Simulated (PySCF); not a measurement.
## Structure elucidation problem

An unknown has the formula C4H11NSi2. Its calculated NMR data are:

¹H NMR (500 MHz, computed): δ 4.95 (s, 2H), 4.27 (s, 3H), 2.69 (s, 6H).

¹³C{¹H} NMR (computed): δ 120.1, 111.4, 40.7 (2C).

Theoretical values (PySCF 2.14.0 with density-fitted response routines): geometry: GFN2-xTB, shieldings: GIAO PBE0/pcSseg-1. No solvent, relativity neglected, one conformer, one averaged value for each set of equivalent atoms.

Referencing at the same level of theory: TMS for ¹H and ¹³C.

Task: Which candidate is it?
A. C=C/C=C\N([SiH3])[SiH3]
B. CN(C)[SiH2]C#C[SiH3]
C. C=CC(=C)N([SiH3])[SiH3]
D. C[C@H](C#N)C([SiH3])[SiH3]
E. C=N/C(=C\[SiH3])C[SiH3]

Result: B. 

- The formula gives 2 degrees of unsaturation (no ring in the answer).
- 3 carbon signals for 4 carbons: some carbons are equivalent by symmetry or fast rotation.
- Carbon types of the structure: 2 × C, 2 × CH3, leaving 5 H on heteroatoms.
- δC 120.1, 111.4: alkyne carbon.
- δC 40.7: methyl carbon bonded to N; the inductive effect lowers its shielding.
- δH 4.95: hydrogen on a silicon bonded to C, N.
- δH 4.27: hydrogen on a silicon bonded to C.
- δH 2.69: hydrogen on a methyl carbon bonded to N; its carbon carries N, hence the downfield position.

The others: C[C@H](C#N)C([SiH3])[SiH3] would give 4 carbon signals, not 3; C=C/C=C\N([SiH3])[SiH3] would give 4 carbon signals, not 3; C=N/C(=C\[SiH3])C[SiH3] would give 4 carbon signals, not 3; C=CC(=C)N([SiH3])[SiH3] would give 4 carbon signals, not 3.

Shifts are as computed. Against solution values, carbons near 30 ppm lie about +3 ppm off and those near 130 ppm about +5 ppm. Of 1211 compounds with measured shifts, 218 miss one by over three times the rms of a fit or turn the order of signals round; such compounds aren't used in these exercises. Multiplicities follow the n + 1 count of equivalent neighbours, as no J values were calculated; m marks all less simple cases, F and P coupling included.

Run times: 5 timed runs behind this (PBE0/pcSseg-1 NMR shielding; inputs of 18 atoms) took 26 to 70 s of wall time each (median 39 s), on one thread of various AMD EPYC and Intel Xeon processors (where recorded). Some hosts were shared with other jobs, which can slow a run.
